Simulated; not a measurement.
Question: These are the eigenvalues of the occupied orbitals of an atom or ion with whole-number occupations (hartree). Calculated with a radial shooting solver on a logarithmic mesh with Libxc functionals: Dirac Kohn-Sham, PBE, spin-unpolarised, spherical densities, finite nucleus; Fermi nuclear charge, rms radius of each element as measured or else 0.836 A^(1/3) + 0.57 fm.

1s1/2: -5302.449
2s1/2: -1182.769
2p1/2: -1153.212
2p3/2: -947.5034
3s1/2: -440.5115
3p1/2: -427.8066
3p3/2: -375.7809
3d3/2: -357.3857
3d5/2: -346.9362

Which element is it, and in what charge state? The configuration may be excited. Open shells, if any, are shared by 2j + 1.

Answer: Z = 99, einsteinium, charge +74: Es74+ in [Ar] 3d7. The list shows which subshells hold electrons but not how many an open one holds; the 1s level, -5302.4 hartree, gives Z - s = 103.0 by -(Z - s)^2/2, which with screening and relativity narrows Z to a few neighbours, and the depths of the outer levels then fix element, charge and occupations together.

Time and hardware: the calculation behind this took 0.06 s of wall time on one thread (processor not recorded).
